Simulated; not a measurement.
The numbers below are computed, except where a source is named.
Es87+, 12 electrons, occupied as [Ne] 3s2.

Code: a radial shooting solver on a logarithmic mesh with Libxc functionals. Model: non-relativistic Kohn-Sham, TPSS, spin-polarised, spherical densities, point nucleus; meta-GGA in the generalised Kohn-Sham scheme; relativity is left out, which matters for an element this heavy.

Energy parts (Ry):
total: -39333.4690
kinetic: 39332.4393
electron-nucleus: -80671.4345
Hartree: 2362.5931
exchange-correlation: -357.0669

Orbitals (lengths in bohr, moments of r in powers of bohr; <r^-3> diverges for s and p1/2):
orbital  occ.  eigenvalue (Ry)       <r^4>  <r^-3>  <1/r>
1s          2        -9248.649   2.428e-07       -  98.49
2s          2        -2124.611  0.00003506       -  23.77
2p          6        -2087.568  0.00002147   36320  23.74
3s          2        -906.5183   0.0008253       -  10.23
3p          0        -892.8193   0.0006814   10020  10.19
4s          0        -499.7100    0.008125       -  5.669

The highest occupied level is 3s at -12333.8 eV. The density falls to 0.001 e/bohr^3 at r = 0.42 bohr. Summed over all electrons, <r^2> = 0.07798 bohr^2, which gives a Langevin (diamagnetic) susceptibility term of -0.0618 x 10^-6 cm^3/mol. For comparison, the ionisation energy in NIST's Atomic Spectra Database is 14460 eV (theoretical). In exact Kohn-Sham theory the highest level is minus the ionisation energy, but local and semilocal functionals leave it too shallow, through self-interaction and a potential that decays too fast; potentials with the right tail come closer. Virial ratio -V/T = 2.00003. The electron density at the nucleus is 7.023e+05 e/bohr^3.

The run behind this took 0.08 s on one thread (processor not recorded).
